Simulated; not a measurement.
Species: Os. Configuration: [Xe] 4f14 5d6 5f2 (not the ground configuration). Calculated with a radial shooting solver on a logarithmic mesh with Libxc functionals: Dirac Kohn-Sham, exchange-only PBE, spin-unpolarised, spherical densities, finite nucleus; open shells fill j = l - 1/2 first; Fermi nuclear charge, rms radius 5.4126 fm.

Normalised radial functions P(r) = r R(r) (large component), r in bohr:

r	5p1/2	4f7/2
0.001328	0.0099	0.0000
0.001888	0.0147	0.0000
0.002663	0.0219	0.0000
0.003787	0.0335	0.0000
0.005385	0.0518	0.0000
0.007595	0.0792	0.0000
0.0108	0.1205	0.0001
0.01523	0.1747	0.0004
0.02166	0.2372	0.0016
0.03056	0.2804	0.0053
0.04345	0.2550	0.0172
0.06178	0.0987	0.0516
0.08714	-0.1740	0.1364
0.1239	-0.3934	0.3233
0.1748	-0.2514	0.6378
0.2485	0.2808	1.0406
0.3534	0.5901	1.3307
0.4985	0.1040	1.3021
0.7088	-0.7740	0.9676
0.9998	-1.1147	0.5481
1.422	-0.7661	0.2218
2.021	-0.2863	0.0605
2.851	-0.0572	0.0103
4.054	-0.0047	0.0008
5.719	-0.0001	0.0000
8.132	0.0000	0.0000
11.47	0.0000	0.0000
16.31	0.0000	0.0000
23.19	0.0000	0.0000
32.71	0.0000	0.0000

5p1/2: eigenvalue -69.661 eV, 3 radial nodes at r = 0.0708, 0.210, 0.520 bohr, <r> = 1.10 bohr, 90 % of the charge inside 1.60 bohr. 4f7/2: eigenvalue -60.359 eV, 0 radial nodes, <r> = 0.561 bohr, 90 % of the charge inside 0.917 bohr.

Timing: the calculation behind this took 0.31 s of wall time on one thread (processor not recorded).
